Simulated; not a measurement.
# Yb(HCOO)2 in a box, plane waves

DFT PBE, spin-orbit coupling, plane waves, PAW, molecule in a box. The geometry was relaxed with Gaussian bases (TPSS; Yb lcecp-0-SVP with ECP60, O def2-SVP, C def2-SVP, H def2-SVP).

```yaml
crystal:
  lattice:
    - [10.59, 0.0, 0.0]
    - [0.0, 10.59, 0.0]
    - [0.0, 0.0, 16.68]
  atoms:
    - { symbol: Yb, position: [0.50000189, 0.50000189, 0.4998723] }
    - { symbol: O, position: [0.57507554, 0.57507554, 0.62708753] }
    - { symbol: O, position: [0.42492918, 0.42492918, 0.62708753] }
    - { symbol: C, position: [0.50000189, 0.50000189, 0.66307314] }
    - { symbol: H, position: [0.50000189, 0.50000189, 0.72995983] }
    - { symbol: O, position: [0.57507554, 0.42492918, 0.37265647] }
    - { symbol: O, position: [0.42492918, 0.57507554, 0.37265647] }
    - { symbol: C, position: [0.50000189, 0.50000189, 0.33667146] }
    - { symbol: H, position: [0.50000189, 0.50000189, 0.26978417] }
basis:
  ecutwfc: 420
  ecutrho_ratio: 4
kpoints:
  mp_grid: { grid: [1, 1, 1] }
hamiltonian:
  xc: pbe
scf:
  occupations: { method: gaussian, width: 0.01 }
output:
  forces: true
  eigenvalues: true
  populations: true
  hubbard: { sites: [{ species: Yb, l: f }] }
  write_density: true
  write_potential: true
  elf: true
  volumetric_format: npy
magnetization:
  noncollinear: true
  spin_orbit: true
```

Command:
```sh
dft run input.yaml --threads 2 --pin off --max-ram 5120MiB --backend cpu --events-out ev --progress --plain --runs-dir out
```
It took 88 s on 2 threads of Intel(R) Xeon(R) Processor @ 2.50GHz (Skylake/Cascade Lake), on a shared host, peak memory 2.7 GiB.

(1) How does the SCF go?

(2) Which levels lie next to the highest filled one (eV, counted from it)?

(3) How is the f shell of Yb1 filled?

(4) What forces are left at this geometry, relaxed with Gaussian bases (eV/Å)?

The highest of the empty levels listed lie near the vacuum level and may be states of the box.

The forces come from the other functional as well as from the basis.

No frequency check is given that shows the relaxed geometry to be a minimum. An lcecp potential fixes the number of 4f electrons, so in runs with it no electron can move into or out of that shell.

Answers

(1) 
```
SCF iter   1: F=—  HF=-16621.291368 eV  |F-HF|=—  |Δ(HF+E_count)|=         —  Δρ=3.27e-2
preconditioner: auto → Resta (q_TF=auto, 1.529 Å⁻¹)  ε∞=1.4  [insulator: Δε(μ)=0.820 eV  Ē_g=9.280 eV  σ=0.010 eV  W_gap=1.00  n_s
spin=Noncollinear: Resta preconditioning applied to the charge; magnetization (m_x, m_y, m_z) channels mix plain (no charge-respon
SCF iter   2: F=—  HF=-16615.922305 eV  |F-HF|=—  |Δ(HF+E_count)|=    5.37e0  Δρ=2.16e-2
SCF iter   3: F=—  HF=-16617.665325 eV  |F-HF|=—  |Δ(HF+E_count)|=    1.74e0  Δρ=1.95e-2
...
SCF iter   8: F=—  HF=-16614.786986 eV  |F-HF|=—  |Δ(HF+E_count)|=   7.56e-4  Δρ=2.70e-4
SCF iter   9: F=—  HF=-16614.786680 eV  |F-HF|=—  |Δ(HF+E_count)|=   3.07e-4  Δρ=1.09e-4
SCF iter  10: F=—  HF=-16614.786647 eV  |F-HF|=—  |Δ(HF+E_count)|=   3.21e-5  Δρ=2.78e-5
SCF iter  11: F=—  HF=-16614.786728 eV  |F-HF|=—  |Δ(HF+E_count)|=   8.03e-5  Δρ=6.71e-6
SCF iter  12: F=-16614.786727 eV  HF=-16614.786728 eV  |F-HF|=7.16e-8  |Δ(HF+E_count)|=   1.36e-7  Δρ=2.03e-6
```

(2) Filled: -1.32, -1.32, -0.21, -0.21, -0.14, -0.14, -0.03, -0.03, 0.00, 0.00. Empty: 0.49, 0.49, 1.42, 1.42, 1.44, 1.44, 2.09, 2.09.

(3) Natural occupations, full = 1; spinor: 0.96, 0.96, 1.00, 1.00, 1.00, 1.00, 1.00, 1.00, 1.00, 1.00, 1.00, 1.00, 1.00, 1.00; in all 13.90 e. Spin moment (0.00, 0.00, 0.00) μB, orbital moment (0.00, 0.00, 0.00) μB.

(4) 
```
Yb   0.00  0.00  0.00
O   -0.06 -0.06 -0.30
O    0.06  0.06 -0.30
C    0.00  0.00 -0.03
H    0.00  0.00 -0.17
O   -0.06  0.06  0.30
O    0.06 -0.06  0.30
C    0.00  0.00  0.03
H    0.00  0.00  0.17
```
